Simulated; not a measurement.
Ideal-gas functions of `N=[CH][AlH][F]` at 500 K and 1 bar, from a frequency run at PBE0-D4/def2-TZVP.

Molar mass 75.02 g/mol, point group Cs (symmetry number 1), electronic degeneracy 1, moments of inertia 40.764, 127.421, 168.185 u Å². Harmonic wavenumbers (cm⁻¹, unscaled): 117, 127, 377, 405, 564, 632, 679, 848, 1201, 1225, 1416, 1641, 1964, 3020, 3415.

Use S(trans) = R[1.5 ln M + 2.5 ln T − 1.1517]; rotational temperatures θ = 24.2544 K / I; S(rot) = R[ln(√π/σ · √(T³/θAθBθC)) + 1.5]; for each mode x = 1.438777 ν̃/T, S = R[x/(eˣ − 1) − ln(1 − e⁻ˣ)] and H = RT x/(eˣ − 1); 1 cm⁻¹ = 0.0119627 kJ/mol; R = 8.31446 J/(mol·K).

Task: By hand: the entropy, in J/(mol·K).

Result: Translation 173.5. Rotation: θ = 0.595, 0.1903, 0.1442 K, giving 111.8. Vibration, mode by mode: 17.41, 16.73, 8.03, 7.50, 5.14, 4.40, 3.95, 2.69, 1.20, 1.14, 0.73, 0.43, 0.19, 0.01, 0.00, in all 69.6. Electronic 0.0. Sum 354.9 J/(mol·K).

Task: By hand: H − E and G − E in kJ/mol, counted from the electronic energy.

Result: Zero-point energy ½ × 17631 × 0.0119627 = 105.5; thermal vibration 18.3; translation, rotation and pV give 4 RT = 16.6. H − E = 140.4 kJ/mol, and G − E = 140.4 − 500 × 354.9/1000 = -37.0 kJ/mol.

Vibration gives 20 % of the entropy, 34.1 J/(mol·K) of it from the modes under 150 cm⁻¹: soft modes count most, and the harmonic formula is weakest for them. The sum counts one conformer and one mirror image; others add a mixing term.

Wall-clock times of runs on this molecule (7 atoms): PBE0-D4/def2-TZVP relaxation, 35 s; PBE0-D4/def2-TZVP vibrational analysis, 2.8 min. They ran on 2 threads of Intel Xeon at 2.5 GHz. The hosts were shared with other jobs. The program was a development build.
